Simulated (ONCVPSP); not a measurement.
Cs: ONCV pseudisation with PBE, scalar-relativistic reference atom.

Input for ONCVPSP 4.0.1:

```
# ATOM AND REFERENCE CONFIGURATION
# atsym  z   nc   nv     iexc    psfile
  Cs 55.00    9    4        4      upf
#
#   n    l    f
    1    0    2.00
    2    0    2.00
    2    1    6.00
    3    0    2.00
    3    1    6.00
    3    2   10.00
    4    0    2.00
    4    1    6.00
    4    2   10.00
    5    0    2.00
    5    1    6.00
    6    0    0.75
    6    1    0.25
#
# PSEUDOPOTENTIAL AND OPTIMIZATION
# lmax
    2
#
#   l,   rc,      ep,       ncon, nbas, qcut
    0    3.30    0.00    4    8    4.70
    1    4.00    0.00    4    7    2.70
    2    3.30    0.02    5    8    3.00
#
# LOCAL POTENTIAL
# lloc, lpopt,  rc(5),   dvloc0
    2    5    3.30    0.00
#
# VANDERBILT-KLEINMAN-BYLANDER PROJECTORs
# l, nproj, debl
    0    2    3.90
    1    3    2.50
    2    0    1.20
#
# MODEL CORE CHARGE
# icmod, fcfact, rcfact
    3    5.00    1.75
#
# LOG DERIVATIVE ANALYSIS
# epsh1, epsh2, depsh
   -2.00    5.00    0.02
#
# OUTPUT GRID
# rlmax, drl
    6.00    0.01
#
# TEST CONFIGURATIONS
# ncnf
    4
# nvcnf
#   n    l    f
    4
    5    0    2.00
    5    1    6.00
    6    0    1.00
    6    1    0.00
#
    4
    5    0    2.00
    5    1    6.00
    6    0    0.00
    6    1    0.00
#
    4
    5    0    2.00
    5    1    6.00
    6    0    0.50
    6    1    0.00
#
    4
    5    0    1.00
    5    1    6.00
    6    0    1.00
    6    1    0.00
#
```

Command:

```bash
oncvpsp.x < Cs.dat > Cs.out
```

Output (shortened: citation, most of the input echo, consistency checks and plot data are left out):

```
ONCVPSP  (Optimized Norm-Conservinng Vanderbilt PSeudopotential)
scalar-relativistic version 4.0.1

#   n    l    f        energy (Ha)
    1    0    2.00    -1.3156436E+03
    2    0    2.00    -2.0638163E+02
    2    1    6.00    -1.8512891E+02
    3    0    2.00    -4.2915203E+01
    3    1    6.00    -3.6076872E+01
    3    2   10.00    -2.6042778E+01
    4    0    2.00    -8.1077220E+00
    4    1    6.00    -5.9218095E+00
    4    2   10.00    -2.7406755E+00
    5    0    2.00    -9.9440398E-01
    5    1    6.00    -5.0853404E-01
    6    0    0.75    -8.2848044E-02
    6    1    0.25    -3.2919637E-02

Reference configufation results
  iterations    29
  all-electron total energy (Ha)   -7.78691789D+03

Begin loop to  construct optimized pseudo wave functions
and semi-local pseudopoentials for all angular momenta

Calculating optimized projector #   1

 for l=   0

    Fraction of norm inside rc  0.984922
    Optimizing pswf for qcut=   4.70 a_B^-1,  ecut=  11.03 Ha
    Residual kinetic energy error=  4.88D-09 Ha

    Energy error per electron        Cutoff
         Ha          eV             Ha
         0.01000     0.27211        1.72
         0.00100     0.02721        4.90
         0.00010     0.00272        6.56
         0.00001     0.00027        7.87

Calculating optimized projector #   2

 for l=   0

    Fraction of norm inside rc  0.094905
    Optimizing pswf for qcut=   4.70 a_B^-1,  ecut=  11.03 Ha
    Residual kinetic energy error=  1.74D-09 Ha

    Energy error per electron        Cutoff
         Ha          eV             Ha
         0.01000     0.27211        1.19
         0.00100     0.02721        4.19
         0.00010     0.00272        6.41
         0.00001     0.00027        7.92

   Wellstate for l =  1  n =  9
     eigenvalue =   2.4671
     asymptotic potential =   2.9671
     half-point radius =  6.2616

Calculating optimized projector #   1

 for l=   1

    Fraction of norm inside rc  0.980258
    Optimizing pswf for qcut=   2.70 a_B^-1,  ecut=   3.65 Ha
    Residual kinetic energy error=  1.84D-04 Ha

    Energy error per electron        Cutoff
         Ha          eV             Ha
         0.01000     0.27211        2.37
         0.00100     0.02721        3.19
         0.00010     0.00272        4.68
         0.00001     0.00027        8.89

Calculating optimized projector #   2

 for l=   1

    Fraction of norm inside rc  0.048630
    Optimizing pswf for qcut=   2.70 a_B^-1,  ecut=   3.65 Ha
    Residual kinetic energy error=  2.90D-05 Ha

    Energy error per electron        Cutoff
         Ha          eV             Ha
         0.01000     0.27211        1.37
         0.00100     0.02721        2.41
         0.00010     0.00272        3.33
         0.00001     0.00027        4.39

Calculating optimized projector #   3

 for l=   1

    Fraction of norm inside rc  0.258301
    Optimizing pswf for qcut=   2.70 a_B^-1,  ecut=   3.65 Ha
    Residual kinetic energy error=  8.17D-02 Ha

    Energy error per electron        Cutoff
         Ha          eV             Ha
         0.01000     0.27211        4.06
         0.00100     0.02721        5.10
         0.00010     0.00272       10.49
         0.00001     0.00027       13.45

WARNING wellstate: moderately localized bound state found for n= 5 l=  2
WARNING scattering state with energy  0.05000000
WARNING will be used for the first projector

   Wellstate for l =  2  n =  6
     eigenvalue =   0.0500
     asymptotic potential =   0.5500
     half-point radius = 24.8890

Calculating optimized projector #   1

 for l=   2

    Fraction of norm inside rc  0.150808
    Optimizing pswf for qcut=   3.00 a_B^-1,  ecut=   4.51 Ha
    Residual kinetic energy error=  1.12D-04 Ha

    Energy error per electron        Cutoff
         Ha          eV             Ha
         0.01000     0.27211        2.07
         0.00100     0.02721        3.39
         0.00010     0.00272        4.62
         0.00001     0.00027        9.82

Construct Vanderbilt / Kleinmman-Bylander projectors

B matrix Hermiticity error, ll=   0
   1   2    3.8251E-05

  Orthonormal projector coefficients  1.6234E+00 -1.5096E-01

B matrix Hermiticity error, ll=   1
   1   2    1.0448E-05
   1   3   -1.6841E-04
   2   3    2.4260E-05

  Orthonormal projector coefficients  9.0119E-01 -1.7460E-01 -5.4424E-02

Model core correction analysis
  based on d2Exc/dn_idn_j

d2excae - all-electron derivatives

   -2.477152D-02   -2.096690D-02   -1.497465D-03   -6.280038D-04
   -2.096686D-02   -2.127709D-02   -2.856080D-03   -7.507950D-04
   -1.496426D-03   -2.852590D-03   -2.957380D-02   -2.426906D-02
   -6.276421D-04   -7.475840D-04   -2.419468D-02   -3.373375D-02

d2excps - pseudofunction derivatives with no core correction

   -3.576461D-02   -2.317957D-02   -2.301075D-03   -8.102747D-04
   -2.318048D-02   -2.267242D-02   -3.083903D-03   -8.207153D-04
   -2.300680D-03   -3.080413D-03   -2.937798D-02   -2.422602D-02
   -8.099765D-04   -8.175110D-04   -2.415183D-02   -3.372611D-02

rms 2nd derivative error    2.895101E-03

rmatch, rhocmatch    1.3608    1.9534

Teter function model core charge with specified parameters

d2excps - pseudofunction derivatives with core correction

   -1.720305D-02   -1.363425D-02   -1.303223D-03   -4.399539D-04
   -1.363414D-02   -1.546888D-02   -2.534952D-03   -5.877287D-04
   -1.302211D-03   -2.531420D-03   -2.899960D-02   -2.414709D-02
   -4.395772D-04   -5.845452D-04   -2.407276D-02   -3.369177D-02

rms 2nd derivative error    3.529522E-03

Pseudoatom total energy  -20.627284

Diagnostic tests using Vanderbilt-Kleinman-Bylander pseudopotentials
  1 or more projectors used as specified by nproj input data

   l    rcore       rmatch      e in        delta e   norm test  slope test

   0   3.3180585   3.4188019  -0.9944040   0.0000002   1.0001037   1.0000964
   0   3.3180585   3.4188019  -0.0828480   0.0000001   1.0000059   1.0000045

   1   4.0180878   4.1400856  -0.5085340   0.0000001   1.0000509   1.0000484
   1   4.0180878   4.1400856  -0.0329196   0.0000001   1.0000055   1.0000046
   1   4.0180878   4.1400856   2.4670804   0.0000135   0.9999804   0.9999804

   2   3.3180585   3.4188019   0.0500000   0.0000001   1.0000002   1.0000002

 Testing for bound ghosts
   n   l    E NL Schr. Eq   E Basis Diag.   E Cutoff

   1   0       -0.994404       -0.994404     24.12
   2   0       -0.082848       -0.073619     24.12

   2   1       -0.508534       -0.508534     18.91
   3   1       -0.032920       -0.021145     18.91

 Testing for highly-localized positive-energy ghosts
       l    <radius>/rc     E Basis Diag.   E Cutoff

Test configuration 0

   n   l     f        eae           eps        diff
   1   0  2.0000-1315.64364645
   2   0  2.0000 -206.38163202
   2   1  6.0000 -185.12890608
   3   0  2.0000  -42.91520346
   3   1  6.0000  -36.07687194
   3   2 10.0000  -26.04277795
   4   0  2.0000   -8.10772201
   4   1  6.0000   -5.92180955
   4   2 10.0000   -2.74067549
   5   0  2.0000   -0.99440398   -0.99440380    1.78D-07
   5   1  6.0000   -0.50853404   -0.50853399    5.14D-08
   6   0  0.7500   -0.08284804   -0.08284792    1.24D-07
   6   1  0.2500   -0.03291964   -0.03291954    9.76D-08

    Total energies and differences
      AE_ref= -7.78691789D+03  AE_tst= -7.78691789D+03  dif=  0.00D+00
      PS_ref= -2.06272841D+01  PS_tst= -2.06272841D+01  dif=  8.28D-13
      PSP excitation error= -8.28D-13

Test configuration 1

   n   l     f        eae           eps        diff
   1   0  2.0000-1315.63155472
   2   0  2.0000 -206.36953090
   2   1  6.0000 -185.11681174
   3   0  2.0000  -42.90308616
   3   1  6.0000  -36.06475557
   3   2 10.0000  -26.03066084
   4   0  2.0000   -8.09561948
   4   1  6.0000   -5.90971403
   4   2 10.0000   -2.72859562
   5   0  2.0000   -0.98238832   -0.98231770    7.06D-05
   5   1  6.0000   -0.49678609   -0.49678867   -2.57D-06
   6   0  1.0000   -0.07667011   -0.07662086    4.92D-05

    Total energies and differences
      AE_ref= -7.78691789D+03  AE_tst= -7.78693031D+03  dif= -1.24D-02
      PS_ref= -2.06272841D+01  PS_tst= -2.06396955D+01  dif= -1.24D-02
      PSP excitation error= -1.03D-05

Test configuration 2

   n   l     f        eae           eps        diff
   1   0  2.0000-1315.82460355
   2   0  2.0000 -206.56249833
   2   1  6.0000 -185.30976430
   3   0  2.0000  -43.09603761
   3   1  6.0000  -36.25770439
   3   2 10.0000  -26.22361763
   4   0  2.0000   -8.28834043
   4   1  6.0000   -6.10238398
   4   2 10.0000   -2.92114000
   5   0  2.0000   -1.17371570   -1.17457216   -8.56D-04
   5   1  6.0000   -0.68612046   -0.68658829   -4.68D-04

    Total energies and differences
      AE_ref= -7.78691789D+03  AE_tst= -7.78678833D+03  dif=  1.30D-01
      PS_ref= -2.06272841D+01  PS_tst= -2.04975230D+01  dif=  1.30D-01
      PSP excitation error= -2.03D-04

Test configuration 3

   n   l     f        eae           eps        diff
   1   0  2.0000-1315.72140573
   2   0  2.0000 -206.45934914
   2   1  6.0000 -185.20662506
   3   0  2.0000  -42.99289667
   3   1  6.0000  -36.15456517
   3   2 10.0000  -26.12047336
   4   0  2.0000   -8.18534318
   4   1  6.0000   -5.99941888
   4   2 10.0000   -2.81825321
   5   0  2.0000   -1.07160835   -1.07174907   -1.41D-04
   5   1  6.0000   -0.58532635   -0.58537492   -4.86D-05
   6   0  0.5000   -0.14088201   -0.14099378   -1.12D-04

    Total energies and differences
      AE_ref= -7.78691789D+03  AE_tst= -7.78687627D+03  dif=  4.16D-02
      PS_ref= -2.06272841D+01  PS_tst= -2.05856438D+01  dif=  4.16D-02
      PSP excitation error= -1.52D-05

Test configuration 4

   n   l     f        eae           eps        diff
   1   0  2.0000-1316.07288693
   2   0  2.0000 -206.80760847
   2   1  6.0000 -185.55490609
   3   0  2.0000  -43.34007541
   3   1  6.0000  -36.50172712
   3   2 10.0000  -26.46773890
   4   0  2.0000   -8.52730272
   4   1  6.0000   -6.34041604
   4   2 10.0000   -3.15601258
   5   0  1.0000   -1.35535859   -1.37365793   -1.83D-02
   5   1  6.0000   -0.84508287   -0.84823102   -3.15D-03
   6   0  1.0000   -0.27258316   -0.27330839   -7.25D-04

    Total energies and differences
      AE_ref= -7.78691789D+03  AE_tst= -7.78576598D+03  dif=  1.15D+00
      PS_ref= -2.06272841D+01  PS_tst= -1.94665622D+01  dif=  1.16D+00
      PSP excitation error= -8.81D-03
```

The run took about 8.2 s on one core of a shared server CPU.
